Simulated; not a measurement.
C$_{2}$H$_{8}$SeSi, SMILES `C[SiH](C)[SeH]`. The species carries charge 0 and has multiplicity 1.

| atom | x (Å) | y (Å) | z (Å) |
| --- | --- | --- | --- |
| C1 | 0.052 | 1.695 | 0.412 |
| Si2 | 0.020 | 0.066 | -0.498 |
| C3 | -0.779 | -1.286 | 0.510 |
| Se4 | 2.215 | -0.426 | -0.942 |
| H5 | 0.613 | 1.608 | 1.346 |
| H6 | 0.513 | 2.477 | -0.194 |
| H7 | -0.966 | 2.010 | 0.656 |
| H8 | -0.710 | 0.212 | -1.788 |
| H9 | -1.823 | -1.035 | 0.722 |
| H10 | -0.763 | -2.237 | -0.026 |
| H11 | -0.255 | -1.421 | 1.459 |
| H12 | 1.884 | -1.665 | -1.658 |

(1) List the harmonic frequencies (cm⁻¹, unscaled) at PBE0-D4/def2-TZVP. (Estimate.)

(2) Is this a minimum?

(3) Give the ideal-gas thermochemistry at 298.15 K and 1 bar (rigid rotor, harmonic oscillator; point group C1, symmetry number 1).

(4) Rotational constants (cm⁻¹)?

Results:

(1) The program gave: 129, 154, 156, 167, 184, 224, 383, 593, 628, 662, 703, 715, 791, 857, 881, 908, 1272, 1278, 1441, 1443, 1449, 1456, 2201, 2443, 3046, 3050, 3129, 3133, 3142, 3143.

(2) Yes, all 30 modes are real.

(3) Zero-point energy 237.8 kJ/mol; H(298) − E = 260.8 kJ/mol; entropy 362.6 J/(mol·K), of which translation 170.4, rotation 114.8, vibration 77.3; G(298) − E = 152.7 kJ/mol.

(4) 0.1747, 0.06352, 0.05091.

Wall-clock times of runs on this molecule (12 atoms): PBE0-D4/def2-TZVP relaxation, 20 s; PBE0-D4/def2-TZVP vibrational analysis, 3 min. They ran on 4 threads of Arm Neoverse V2. The hosts were shared with other jobs. The program was a development build.
